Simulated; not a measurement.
`C[O][In]([CH3])[Cl]` + `NC(O)(F)F` → `COC(N)(F)F` + `[CH3][In]([OH])[Cl]`  (substitution at a C–O bond)

Gas-phase electronic energies from the program, PBE0-D4/def2-TZVP geometries. CBS: MP2 limit from def2 TZ/QZ plus the TZ coupled-cluster correction, frozen cores. Functionals use def2-TZVPP. B3LYP here is the variant with VWN-RPA as its local correlation; programs differ in this. def2 core potentials past Kr. For In outer-core shells are correlated without core-valence functions, which leaves a few kJ/mol of doubt a bond. One conformer a species, not always the lowest.

Is it downhill or uphill in electronic energy at CCSD(T)/CBS, and by how much? (An estimate is asked.)

The calculation gave: Downhill: ΔE = -0.09 eV.

What do these levels give: PBE-D4, r2SCAN-D4, PBE0-D4, B3LYP-D4, ωB97M-V, B2PLYP, PBE0, HF/def2-TZVPP, SCS-MP2/def2-TZVPP, CCSD(T)/def2-TZVPP, MP2/CBS(def2), CCSD/CBS(def2)? (Best estimate.)

The calculation gave: PBE-D4 -0.05, r2SCAN-D4 -0.08, PBE0-D4 -0.06, B3LYP-D4 -0.06, ωB97M-V -0.09, B2PLYP -0.08, PBE0 -0.06, HF/def2-TZVPP -0.08, SCS-MP2/def2-TZVPP -0.09, CCSD(T)/def2-TZVPP -0.09, MP2/CBS(def2) -0.10, CCSD/CBS(def2) -0.09 eV.

Largest T1 diagnostic among the species: 0.014.

Wall times of runs on species here (8 to 11 atoms): PBE-D4/def2-TZVPP single point (4 runs), 0.85 to 2.7 s each; CCSD(T)/def2-TZVPP single point (4 runs), 30 s to 5.1 min each. They ran on 2 to 4 threads of various AMD EPYC, Arm Neoverse and Intel Xeon processors. The hosts were shared, so the times are rough. The program was a development build.
